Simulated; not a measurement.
Program: an electronic-structure code.

The input (input.yaml):

```yaml
crystal:
  periodic: [false, false, false]
  atoms:
    - { symbol: "N", position_ang: [-0.501934, 1.302913, -0.396251] }
    - { symbol: Si, position_ang: [0.361304, -0.159887, -0.343049] }
    - { symbol: "N", position_ang: [0.060309, -0.891477, 1.159146] }
    - { symbol: Cl, position_ang: [-0.307323, -1.19384, -2.022305] }
    - { symbol: H, position_ang: [-0.802892, 1.712169, -1.25954] }
    - { symbol: H, position_ang: [-0.427802, 1.970603, 0.348089] }
    - { symbol: H, position_ang: [1.823335, -0.136661, -0.495948] }
    - { symbol: H, position_ang: [0.673669, -1.601649, 1.513786] }
    - { symbol: H, position_ang: [-0.878666, -1.00218, 1.496072] }
basis:
  gaussian: { orbitals: "6-31G*" }
hamiltonian:
  xc: { name: BHLYP }
  dispersion: d4
neb:
  order_check: false
  images: 7
  f_tol: 0.05
  max_iterations: 8
  initial_path: linear
  final_atoms:
    - { symbol: "N", position_ang: [-0.50251541, 1.30185434, -0.39486198] }
    - { symbol: Si, position_ang: [0.36220183, -0.16021032, -0.34321645] }
    - { symbol: "N", position_ang: [0.06165597, -0.89125003, 1.15912476] }
    - { symbol: Cl, position_ang: [-0.30730242, -1.1952994, -2.02142668] }
    - { symbol: H, position_ang: [-0.42751277, 1.97105507, 0.3481729] }
    - { symbol: H, position_ang: [-0.80320183, 1.71021556, -1.25872079] }
    - { symbol: H, position_ang: [1.82350021, -0.13425214, -0.49747691] }
    - { symbol: H, position_ang: [0.67167468, -1.60388957, 1.51447842] }
    - { symbol: H, position_ang: [-0.87850026, -0.99823251, 1.49392672] }
  n_images: 5
```

Run as:

```bash
$ dft run input.yaml --threads 1 --pin off --max-ram 2048MiB --backend cpu --events-out ev --progress --plain --runs-dir out
```

Task: What happens when this is run?

Result: The input was rejected before any iteration.

```
Error: YAML parse error: error: line 34 column 3: unknown field `n_images`, expected one of images, spring, climbing, order_check, relax_end_points, f_tol, exx_force_gate, max_iterations, max_displacement, density_extrapolation, optimiser, initial_path, freeze_fraction, magnetization_jump, magnetization_bend, levels_near_fermi, parallel_images, constraints, final_atoms
  --> <input>:34:3
   |
32 |     - { symbol: H, position_ang: [0.67167468, -1.60388957, 1.514478…
33 |     - { symbol: H, position_ang: [-0.87850026, -0.99823251, 1.49392…
34 |   n_images: 5
   |   ^ unknown field `n_images`, expected one of images, spring, climbing, order_check, relax_end_points, f_tol, exx_force_gate, max_iterations, max_displacement, density_extrapolation, optimiser, initial_path, freeze_fraction, magnetization_jump, magnetization_bend, levels_near_fermi, parallel_images, constraints, final_atoms
```

Time and hardware: the BHLYP-D4/6-31G* path search behind this (9 atoms in its input) lasted 0.02 s of wall time on one thread of Arm Neoverse V1. The host was shared, and the program was a development build.
